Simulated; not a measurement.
Results at the PBE0-D4/def2-TZVP geometry: HOMO energy (ωB97M-V/def2-TZVPP) -9.22 eV; HOMO–LUMO gap (ωB97M-V/def2-TZVPP) 9.64 eV; size of the dipole moment (PBE/def2-TZVPP) 2.42 D.

Each molecule was computed in one conformer, which needn't be the lowest.

(1) Which molecule gave them?
A. `O[Si]1(Cl)CO1`
B. `O=[C]1C[CH2][AlH]1`
C. `C#C[O][AlH][CH3]`
D. `O=C/C=[CH]/[AlH2]`

Results:

(1) C. The others give `O=C/C=[CH]/[AlH2]`: -9.94, 9.19, 1.96; `O[Si]1(Cl)CO1`: -10.12, 11.79, 2.00; `O=[C]1C[CH2][AlH]1`: -8.22, 7.74, 2.42.

Wall times of runs on species here: PBE0-D4/def2-TZVP vibrational analysis (4 runs), 2.3 to 4 min each. They ran on 2 threads of various AMD EPYC, Arm Neoverse and Intel Xeon processors. Shared hosts; development build.
